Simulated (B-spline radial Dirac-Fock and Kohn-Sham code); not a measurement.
# Auger decay of the 3d3/2 hole in Bh²⁺

System: Bh²⁺ in the configuration [Rn] 5f14 6d4 7s1 (predicted ground configuration).

Level of theory: independent-particle rates on relativistic LDA orbitals of the hole state (multipoles up to L = 3, Coulomb Auger matrix elements, transition energies from Dirac-Fock); a radial B-spline solver. Kinetic energies are configuration averages from the vacuum level; the two-hole energies are estimated from single-hole states.

```
transition  kinetic energy (eV)  width (meV)  share (%)
   M4-M5O4                72.14          229        4.3
   M4-M5O6                270.9          311        5.8
   M4-N1N4               1794.7          134        2.5
   M4-N2N4               2029.7          120        2.2
   M4-N1N6               2355.9          100        1.9
   M4-N2N6               2587.4          101        1.9
   M4-N3N4               2588.6          211        3.9
   M4-N4N4               2943.6          202        3.8
   M4-N4N5               3038.6          385        7.1
   M4-N4N6               3510.0          254        4.7
   M4-N4N7               3532.7          292        5.4
   M4-N5N6               3602.0          316        5.9
   M4-N6N6               4069.7          313        5.8
   M4-N6N7               4095.1          884       16.4
   M4-N6O7               4886.4          125        2.3
   M4-N7O6               4908.8         96.3        1.8
```

The listed channels hold 76 % of the non-radiative rate. Summed by principal shells, of 5.38 eV in all: MNN 65.1 %, MNO 20.5 %, MMO 11.2 %, MOO 1.6 %, MNP 1.0 %, MMP 0.4 %.

Values without a named source are computed, but for edge energies of neutral atoms, which are taken from tables.
